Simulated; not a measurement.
Calculated with an electronic-structure code (gas phase, PBE0-D4/def2-TZVP geometries, no zero-point term in ΔE). CCSD(T)/CBS adds triple-zeta CCSD(T) − MP2 to the extrapolated MP2 energy (def2 sets, frozen cores). Functionals use def2-TZVPP. B3LYP here is the variant with VWN-RPA as its local correlation; programs differ in this. One conformer a species, not always the lowest.

`BCB(C)Cl` + `C=CN=C` → `C=CB(C)Cl` + `BCN=C`  (formal exchange of groups at a B–C bond)

```json
{"level": "PBE-D4", "ΔE (kcal/mol)": "8.8", "difference from CCSD(T)/CBS": "1.4"}
{"level": "r2SCAN-D4", "ΔE (kcal/mol)": "9.1", "difference from CCSD(T)/CBS": "1.7"}
{"level": "PBE0-D4", "ΔE (kcal/mol)": "8.4", "difference from CCSD(T)/CBS": "1.0"}
{"level": "B3LYP-D4", "ΔE (kcal/mol)": "7.6", "difference from CCSD(T)/CBS": "0.2"}
{"level": "ωB97X-V", "ΔE (kcal/mol)": "7.0", "difference from CCSD(T)/CBS": "-0.4"}
{"level": "ωB97M-V", "ΔE (kcal/mol)": "7.2", "difference from CCSD(T)/CBS": "-0.2"}
{"level": "B2PLYP", "ΔE (kcal/mol)": "7.3", "difference from CCSD(T)/CBS": "-0.1"}
{"level": "PBE", "ΔE (kcal/mol)": "8.7", "difference from CCSD(T)/CBS": "1.3"}
{"level": "r2SCAN", "ΔE (kcal/mol)": "9.0", "difference from CCSD(T)/CBS": "1.6"}
{"level": "PBE0", "ΔE (kcal/mol)": "8.3", "difference from CCSD(T)/CBS": "0.9"}
{"level": "B3LYP", "ΔE (kcal/mol)": "7.4", "difference from CCSD(T)/CBS": "0.0"}
{"level": "HF/def2-TZVPP", "ΔE (kcal/mol)": "5.6", "difference from CCSD(T)/CBS": "-1.8"}
{"level": "MP2/def2-TZVPP", "ΔE (kcal/mol)": "7.9", "difference from CCSD(T)/CBS": "0.5"}
{"level": "SCS-MP2/def2-TZVPP", "ΔE (kcal/mol)": "6.9", "difference from CCSD(T)/CBS": "-0.5"}
{"level": "CCSD/def2-TZVPP", "ΔE (kcal/mol)": "6.9", "difference from CCSD(T)/CBS": "-0.5"}
{"level": "CCSD(T)/def2-TZVPP", "ΔE (kcal/mol)": "7.4", "difference from CCSD(T)/CBS": "0.0"}
{"level": "HF/def2-QZVPP", "ΔE (kcal/mol)": "5.6", "difference from CCSD(T)/CBS": "-1.8"}
{"level": "MP2/def2-QZVPP", "ΔE (kcal/mol)": "7.9", "difference from CCSD(T)/CBS": "0.5"}
{"level": "SCS-MP2/def2-QZVPP", "ΔE (kcal/mol)": "6.9", "difference from CCSD(T)/CBS": "-0.5"}
{"level": "HF/CBS(def2)", "ΔE (kcal/mol)": "5.6", "difference from CCSD(T)/CBS": "-1.8"}
{"level": "MP2/CBS(def2)", "ΔE (kcal/mol)": "7.8", "difference from CCSD(T)/CBS": "0.4"}
{"level": "CCSD/CBS(def2)", "ΔE (kcal/mol)": "6.9", "difference from CCSD(T)/CBS": "-0.5"}
{"level": "CCSD(T)/CBS", "ΔE (kcal/mol)": "7.4", "difference from CCSD(T)/CBS": "0"}
```

Largest T1 diagnostic among the species: 0.012.

In def2-TZVPP, CCSD(T) changes the Hartree–Fock value by +1.8 kcal/mol (the triples alone add +0.5 kcal/mol) and MP2 changes it by +2.3 kcal/mol.

CCSD(T)/CBS has its own doubt, a few kJ/mol and more with outer-core shells, so smaller differences from it don't rank the levels.

Wall-clock times of runs on species here (9 to 12 atoms): PBE-D4/def2-TZVPP single point (4 runs), 1.9 to 2.8 s each; B3LYP-D4/def2-TZVPP single point (4 runs), 2.4 to 5.5 s each; wB97X-V/def2-TZVPP single point (4 runs), 5.5 to 8.5 s each; wB97M-V/def2-TZVPP single point (4 runs), 7.5 to 12 s each; PBE0-D4/def2-TZVP relaxation (4 runs), 14 to 82 s each; PBE0-D4/def2-TZVP vibrational analysis (3 runs), 78 s to 2.1 min each. They ran on 2 to 4 threads of Arm Neoverse V1 or Arm Neoverse V2. The hosts were shared, so the times are rough. The program was a development build.
